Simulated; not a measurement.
Harmonic frequencies (cm⁻¹) at PBE0-D4/def2-TZVP from the program: 92, 136, 164, 190, 213, 238, 271, 428, 634, 710, 749, 818, 824, 930, 1273, 1446, 1448, 3078, 3176, 3181, 3889.

Each molecule was computed in one conformer, which needn't be the lowest.

(1) Which molecule is it?
A. `C[O][GeH]([F])[Cl]`
B. `[CH3][Ge]([F])([F])[F]`
C. `[CH3][Ge]([OH])([F])[F]`
D. `[CH3][Ge]([OH])([F])[Cl]`

Answers

(1) D.

Wall times of runs on species here: PBE0-D4/def2-TZVP vibrational analysis (4 runs), 41 s to 2.7 min each. They ran on 2 to 4 threads of various AMD EPYC and Arm Neoverse processors (where recorded), plus one NVIDIA H100 GPU for one of the runs. Some shared hosts and GPUs; development build.
